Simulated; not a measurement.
Reactions of H4O3SeSi (`O[Si](O)(O)[SeH]`).

Calculated with an electronic-structure code (gas phase, PBE0-D4/def2-TZVP geometries, no zero-point term in ΔE). CCSD(T)/CBS adds triple-zeta CCSD(T) − MP2 to the extrapolated MP2 energy (def2 sets, frozen cores). This one scheme is used for every species. def2 core potentials past Kr. For Ge, Se, Sn outer-core shells are correlated without core-valence functions, which leaves a few kJ/mol of doubt a bond. Scalar relativity is left out up to krypton. Each species was taken in one conformer, which may not be the lowest.

(1) Order these by ΔE at CCSD(T)/CBS, lowest first. (Estimate.)
A. `O[Si](O)(O)[SeH]` + `C[O][SnH]([Cl])[Cl]` → `C[O][Sn]([Cl])([Cl])[SeH]` + `O[SiH](O)O`
B. `O[Si](O)(O)[SeH]` + `CO[SiH](C)O` → `CO[SiH](C)O[Si](O)(O)O` + H₂Se
C. `O[Si](O)(O)[SeH]` + H₂ → `O[SiH](O)O` + H₂Se
D. `O[Si](O)(O)[SeH]` + `BF` → `FB[SeH]` + `O[SiH](O)O`
E. `O[Si](O)(O)[SeH]` + HCl → `O[Si](O)(O)Cl` + H₂Se
F. `O[Si](O)(O)[SeH]` + GeH₄ → `[GeH3][SeH]` + `O[SiH](O)O`

Largest T1 diagnostic: 0.013, for `BF`.

Results:

(1) B (-18.3 kcal/mol), E (-10.0 kcal/mol), A (-4.3 kcal/mol), D (-2.3 kcal/mol), F (+2.3 kcal/mol), C (+10.9 kcal/mol).

Wall times of runs on species here: PBE0-D4/def2-TZVP vibrational analysis (11 runs), 0.15 s to 3.1 min each. They ran on 2 to 4 threads of various AMD EPYC and Arm Neoverse processors (where recorded). Some shared hosts; development build.
